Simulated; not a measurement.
Reactions of `NBC(N)S`.

Gas-phase electronic energies from the program, PBE0-D4/def2-TZVP geometries. CCSD(T)/CBS adds triple-zeta CCSD(T) − MP2 to the extrapolated MP2 energy (def2 sets, frozen cores). This one scheme is used for every species, atoms too. DFT in def2-TZVPP. Open shells (•) are unrestricted, without spin–orbit coupling. Spin–orbit coupling would lower the free atoms: a little for B, C, S. Bonds to Br are less sure, by a few kJ/mol each and by 10 to 20 or more in all where they break to atoms, as the def2 sets lack core-valence functions. Scalar relativity is left out up to krypton. Each species was taken in one conformer, which may not be the lowest.

```
                                                reaction  CCSD(T)/CBS(def2) (eV)
                     `NBC(N)S` + `CCN` → `CCNBN` + `NCS`                   -0.99
               `NBC(N)S` + silanol → `NBO[SiH3]` + `NCS`                       ?
                 `NBC(N)S` + `N=CO` → `NB/N=C/O` + `NCS`                   -0.69
                           `NBC(N)S` + H₂ → `NBCN` + H₂S                       ?
             `NBC(N)S` + silanol → `NC(S)O[SiH3]` + `BN`                    0.49
`NBC(N)S` + `[CH3][AlH][OH]` → `[CH3][AlH][O]BN` + `NCS`                   -1.20
                 `NBC(N)S` + SiH₄ → `NBC(N)[SiH3]` + H₂S                   -0.42
                        `NBC(N)S` + HBr → `NBBr` + `NCS`                   -0.87
                   `NBC(N)S` + `C=O` → `NC(S)C=O` + `BN`                   -0.04
                  `NBC(N)S` → B• + C• + 7 H• + 2 N• + S•                       ?
```

(1) Fill in the missing values. (An estimate is asked.)

Largest T1 diagnostic: 0.015, for `C=O`.

## Answers

(1) The program gave: `NBC(N)S` + silanol → `NBO[SiH3]` + `NCS`: -1.23 eV; `NBC(N)S` + H₂ → `NBCN` + H₂S: -0.61 eV; `NBC(N)S` → B• + C• + 7 H• + 2 N• + S•: +44.50 eV.

Wall times of runs on species here (2 to 14 atoms): PBE0-D4/def2-TZVPP single point (21 runs), 0.05 to 6.5 s each; PBE0-D4/def2-TZVP vibrational analysis (16 runs), 0.15 s to 2.8 min each. They ran on 2 to 4 threads of various AMD EPYC, Arm Neoverse and Intel Xeon processors (where recorded). Some hosts were shared, so the times are rough. The program was a development build.
